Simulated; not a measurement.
Species: hydrogen fluoride with 1 H2O, sum formula H$_{3}$OF, charge 0, multiplicity 1. 
Geometry from a B3LYP-D3(BJ)/def2-TZVP optimisation:
SMILES: F.O
```xyz
5

F      0.4907     0.3324    -1.2712
H      0.0969     0.1289    -0.4371
O     -0.5016    -0.2696     1.0929
H     -0.3958    -1.1993     1.3235
H     -0.1045     0.2356     1.8112
```

Atomisation energy built up term by term with the program (kcal/mol; UHF references for open shells; valence terms freeze the core; atomic spin-orbit terms are left out). Basis-set limits of correlation are two-point, X^-3; Hartree-Fock from the larger set.

| term | basis | kcal/mol |
|---|---|---|
| Hartree-Fock | def2-QZVPPD | 259.04 |
| CCSD correlation | CBS(def2-TZVPPD,def2-QZVPPD) | ? |
| (T) | CBS(def2-TZVPPD,def2-QZVPPD) | ? |
| CCSDT - CCSD(T) | cc-pVDZ | 0.04 |
| core correlation | cc-pwCVTZ | 0.68 |
| scalar relativity (X2C) | cc-pVTZ-DK against cc-pVTZ | -0.50 |
| sum: De |  | ? |

### Question
Fill in the missing entries.

### Answer

- CCSD correlation, kcal/mol: 118.33
- (T), kcal/mol: 6.27
- sum: De, kcal/mol: 383.9
